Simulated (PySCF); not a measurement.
The PySCF input:
```python
from pyscf import gto, scf, dft

mol = gto.M(
    atom='''
Si    3.28637917   -0.07921582    0.03286212
Si    1.11175844    0.39984919   -0.58654743
Si   -0.57902401   -0.50278970    0.73212302
N    -2.19761893   -0.13783235    0.24439991
C    -2.75924802   -0.77182462   -0.92011877
C    -2.72999999    1.18445526    0.44876102
H     3.60076503    0.43184787    1.37007799
H     4.30187553    0.48058299   -0.86176705
H     3.53742293   -1.52266493    0.07597326
H     0.92165945   -0.00037633   -1.99675380
H     0.95642409    1.86716172   -0.67402160
H    -0.56100153   -1.97172679    0.74233463
H    -0.53387697   -0.01455974    2.11700916
H    -2.37400005   -1.78484673   -1.00602910
H    -2.51963234   -0.22762508   -1.84345596
H    -3.84805148   -0.81805912   -0.82683893
H    -3.81874757    1.13447589    0.54056473
H    -2.32246968    1.60476667    1.36490304
H    -2.48913742    1.86025517   -0.38277714
''',
    basis='pcseg-0',
    verbose=4,
    max_memory=1800,
)

mf = dft.RKS(mol)
mf.xc = 'camb3lyp'
mf = mf.density_fit(auxbasis='def2-universal-jkfit')
mf.kernel()
```

Task: What is the computed HOMO energy (DF-CAMB3LYP/pcseg-0 in PySCF)?

Result: -7.32 eV

Task: What Mulliken (on the basis functions themselves) charges in atom order does DF-CAMB3LYP/pcseg-0 give?

Result: Si1 0.20, Si2 -0.17, Si3 0.71, N4 -1.01, C5 -0.30, C6 -0.30, H7 -0.05, H8 -0.05, H9 -0.05, H10 -0.01, H11 -0.01, H12 -0.06, H13 -0.06, H14 0.20, H15 0.18, H16 0.20, H17 0.20, H18 0.20, H19 0.18

Task: What dipole moment does DF-CAMB3LYP/pcseg-0 give?

Result: 1.03 D

Task: What is the computed total energy (DF-CAMB3LYP/pcseg-0)?

Result: -1005.7372 Eh
